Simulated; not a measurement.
A set of 12 reactions (group exchange), with CCSD(T)/CBS values in kJ/mol:

```tsv
reaction	ΔE
`CC([SiH3])CCl` + `C#C[SiH3]` → `C#C[SiH2]CCl` + `CC[SiH3]`	-22.9
`CBSCN` + `O[SiH](Cl)CF` → `CB[SiH](O)Cl` + `NCSCF`	156.2
`N=CCl` + `C[O][SnH3]` → `C[O][SnH2][CH]=N` + HCl	-26.8
`BC=C1CC1` + `CCC(C)=O` → `BCC(C)=O` + `CC=C1CC1`	18.7
`[OH][AlH][BH][SeH]` + `C#CF` → `FC#C[SeH]` + `[BH2][AlH][OH]`	164.0
`CC([SiH3])CCl` + `C=CC[SiH3]` → `C=C([SiH3])C[SiH3]` + `CCCCl`	-8.4
`C[SiH](O)[SiH3]` + `BC(B)C` → `BC(C)B[SiH3]` + `C[SiH2]O`	8.7
`O=CCO` + `S[SiH2]Cl` → `OC[SiH](S)Cl` + `C=O`	14.5
`O[Si](O)(Cl)[GeH2][Cl]` + `CCl` → `O[Si](O)(Cl)Cl` + `[CH3][GeH2][Cl]`	-153.9
`[CH3][Cd][CH3]` + `ClC(Cl)Br` → `[CH3][Cd][Br]` + `CC(Cl)Cl`	-233.7
`[F][Al]1[CH2][SiH2][CH2]1` + `FCOC(F)(F)F` → `[CH2]1[AlH][CH2][SiH2]1` + `FC(F)OC(F)(F)F`	243.9
`[CH3][AlH][CH2][TeH]` + `BSC` → `CSB[TeH]` + `[CH3][AlH][CH3]`	-62.3
```

Calculated with an electronic-structure code (gas phase, PBE0-D4/def2-TZVP geometries, no zero-point term in ΔE). CBS: MP2 limit from def2 TZ/QZ plus the TZ coupled-cluster correction, frozen cores. This one scheme is used for every species. DFT in def2-TZVPP. B3LYP here is the variant with VWN-RPA as its local correlation; programs differ in this. def2 core potentials past Kr. For Br, Cd, Ge, Se, Sn, Te outer-core shells are correlated without core-valence functions, which leaves a few kJ/mol of doubt a bond. Scalar relativity is left out up to krypton. One conformer a species, not always the lowest. Close contacts that the SMILES don't draw, and that count in the energies: Te···Al 2.86 Å in `[CH3][AlH][CH2][TeH]`.

(1) Give the mean, mean absolute and largest difference (level minus CCSD(T)/CBS, kJ/mol) for: PBE-D4, PBE0-D4, B3LYP-D4, r2SCAN, PBE0, MP2/def2-TZVPP, CCSD/def2-TZVPP, CCSD(T)/def2-TZVPP, HF/def2-QZVPP, MP2/def2-QZVPP, SCS-MP2/def2-QZVPP, HF/CBS(def2), MP2/CBS(def2), CCSD/CBS(def2). (Best estimate.)

The largest T1 diagnostic in the set is 0.015, for `C=O` (customary mark 0.02).

CCSD(T)/CBS is a level of theory with its own doubt, and the functionals carry their triple-zeta basis error, so these figures describe this set and don't rank the functionals.

Results:

(1) The program gave:
```
             level  mean  mean absolute  largest
            PBE-D4   2.9            7.3     19.2
           PBE0-D4   0.1            5.3    -16.1
          B3LYP-D4   0.6            4.7     12.1
            r2SCAN   1.0            4.6     15.0
              PBE0   0.2            6.3     16.6
    MP2/def2-TZVPP   0.6            4.5     13.2
   CCSD/def2-TZVPP  -1.5            2.4     -9.3
CCSD(T)/def2-TZVPP   0.0            2.5      7.0
     HF/def2-QZVPP  -7.6           13.8    -53.7
    MP2/def2-QZVPP   0.6            3.8    -10.2
SCS-MP2/def2-QZVPP  -0.5            3.1    -11.0
      HF/CBS(def2)  -7.6           13.8    -53.7
     MP2/CBS(def2)   0.7            3.3      9.8
    CCSD/CBS(def2)  -1.5            2.0     -8.3
```

Wall times of runs on species here (2 to 15 atoms): PBE-D4/def2-TZVPP single point (47 runs), 0.25 to 7.5 s each on 2 to 4 threads, plus one NVIDIA H100 GPU for one of the runs; PBE0-D4/def2-TZVPP single point (47 runs), 0.2 to 8 s each on 2 to 4 threads, plus one NVIDIA H100 GPU for one of the runs; CCSD(T)/def2-QZVPP single point (5 runs), 0.95 to 28 s each on 2 threads, plus one NVIDIA H100 GPU for 2 of the runs; PBE0-D4/def2-TZVP relaxation (47 runs), 0.65 s to 3.8 min each on 2 to 4 threads, plus one NVIDIA H100 GPU for 2 of the runs; CCSD(T)/def2-TZVPP single point (47 runs), 0.25 s to 11 min each on 2 to 4 threads, plus one NVIDIA H100 GPU for 2 of the runs; PBE0-D4/def2-TZVP vibrational analysis (33 runs), 1.5 s to 4.7 min each on 2 to 4 threads. They ran on various AMD EPYC, Arm Neoverse and Intel Xeon processors (where recorded). Some hosts and some GPUs were shared, and the program was a development build.
